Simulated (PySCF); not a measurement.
## BeN: a base run and its variants

Base input, run as `OMP_NUM_THREADS=1 python input.py` with PySCF 2.14:

```python
from pyscf import gto, scf, mp

mol = gto.M(
    atom='Be 0 0 0; N 0 0 1.696',
    basis='pcseg-1',
    charge=0,
    spin=3,
    verbose=3,
)
mf = scf.UHF(mol)
mf.kernel()
mp.MP2(mf, frozen=1).kernel()
mf.dip_moment()
print('orbital energies (hartree):', [e[max(0, n-3):n+3].round(4) for e, n in zip(mf.mo_energy, mol.nelec)])
```

Base result: E(SCF) = -68.958950 Eh, E(MP2) − E(SCF) = -0.11166 Eh, ⟨S²⟩ = 3.764, μz(SCF) = -2.08 D. The bond length is a typed value, not an optimised one. No search for the lowest solution was made.

Run time: 0.94 s on 1 thread of Arm Neoverse V1 (shared host), peak memory 0.11 GiB.

Each row names what differs from the base; energies in brackets are changes from the base.

| change | result |
| --- | --- |
| spin-free X2C: off → on [basis contracted without relativity] | E(SCF) = -68.990135 Eh, E(MP2) − E(SCF) = -0.11168 Eh, ⟨S²⟩ = 3.764, μz(SCF) = -2.07 D |
| step after the SCF: mp2 → ccsd | E(SCF) = -68.958950 Eh (+0.0000 eV), E(CCSD) − E(SCF) = -0.13169 Eh, ⟨S²⟩ = 3.764, μz(SCF) = -2.08 D |
| functional: none (Hartree–Fock) → camb3lyp; SCF type: UHF → UKS; step after the SCF: mp2 → analyze | E(SCF) = -69.263320 Eh, ⟨S²⟩ = 3.755, μz(SCF) = -1.63 D |
| electric field along z (a.u.): none → 0.01 | E(SCF) = -68.952069 Eh (+0.1872 eV), E(MP2) − E(SCF) = -0.11289 Eh, ⟨S²⟩ = 3.766, μz(SCF) = -1.41 D |
| geometry: bond 1.696 → bond 0.5 [unsound on purpose] | E(SCF) = -64.692275 Eh (+116.1022 eV), E(MP2) − E(SCF) = -0.09472 Eh, ⟨S²⟩ = 3.756, μz(SCF) = -2.66 D |
| step after the SCF: mp2 → eomip; frozen orbitals: 1 → 0; number of roots: default → 8 | E(SCF) = -68.958950 Eh (+0.0000 eV), E(CCSD) − E(SCF) = -0.13330 Eh, ⟨S²⟩ = 3.764, μz(SCF) = -2.08 D, ionisation roots 8.784, 10.315, 11.611, 12.095, 12.095, 12.478, 12.478, 12.975 eV |
| step after the SCF: mp2 → gradient | E(SCF) = -68.958950 Eh (+0.0000 eV), ⟨S²⟩ = 3.764, μz(SCF) = -2.08 D, gradient on the second atom 0.0222 Eh/bohr |
| basis set: pcseg-1 → 6-311++g** | E(SCF) = -69.002889 Eh (-1.1956 eV), E(MP2) − E(SCF) = -0.13777 Eh, ⟨S²⟩ = 3.767, μz(SCF) = -2.00 D |
| spin (2S): 3 → 5 [a high spin state] | E(SCF) = -68.815707 Eh (+3.8978 eV), E(MP2) − E(SCF) = -0.07629 Eh, ⟨S²⟩ = 8.755, μz(SCF) = 3.87 D |
| level shift (hartree): none → 0.1 | E(SCF) = -68.958950 Eh (+0.0000 eV), E(MP2) − E(SCF) = -0.11166 Eh, ⟨S²⟩ = 3.764, μz(SCF) = -2.08 D |
| spin (2S): 3 → 13 [unsound on purpose] | stops with AssertionError |
| charge: 0 → -1; spin (2S): 3 → 2 [another spin of the ion may lie lower] [no diffuse functions for the anion] [spin-contaminated] | E(SCF) = -68.923514 Eh (+0.9643 eV), E(MP2) − E(SCF) = -0.15509 Eh, ⟨S²⟩ = 2.312 |
| electric field along z (a.u.): none → 0.2 [unsound on purpose] [may be another electronic state] | E(SCF) = -69.856619 Eh (-24.4268 eV), E(MP2) − E(SCF) = -0.09439 Eh, ⟨S²⟩ = 3.755, μz(SCF) = 19.40 D |
| frozen orbitals: 1 → 11 [unsound on purpose] | stops with ValueError (negative dimensions are not allowed) after the SCF |
| step after the SCF: mp2 → ccsd(t) | E(SCF) = -68.958950 Eh (+0.0000 eV), E(CCSD) − E(SCF) = -0.13169 Eh, (T) = -0.00270 Eh, ⟨S²⟩ = 3.764, μz(SCF) = -2.08 D |
| SCF type: UHF → ROHF | E(SCF) = -68.953331 Eh (+0.1529 eV), E(MP2) − E(SCF) = -0.11417 Eh, μz(SCF) = -2.10 D |
| charge: 0 → 1; spin (2S): 3 → 2 [another spin of the ion may lie lower] [spin-contaminated] | E(SCF) = -68.643744 Eh (+8.5772 eV), E(MP2) − E(SCF) = -0.09259 Eh, ⟨S²⟩ = 2.626 |
| geometry: bond 1.696 → bond 5.088 | E(SCF) = -68.934286 Eh (+0.6712 eV), E(MP2) − E(SCF) = -0.09414 Eh, ⟨S²⟩ = 3.755, μz(SCF) = 0.01 D |
| step after the SCF: mp2 → eomip; number of roots: default → 5 | E(SCF) = -68.958950 Eh (+0.0000 eV), E(CCSD) − E(SCF) = -0.13169 Eh, ⟨S²⟩ = 3.764, μz(SCF) = -2.08 D, ionisation roots 8.784, 10.313, 11.606, 12.093, 12.093 eV |

Order these changes by how far they move the SCF energy from the base, largest first: (1) SCF type: UHF → ROHF; (2) electric field along z (a.u.): none → 0.01; (3) geometry: bond 1.696 → bond 5.088.

(3) +0.6712 eV, (2) +0.1872 eV, (1) +0.1529 eV.
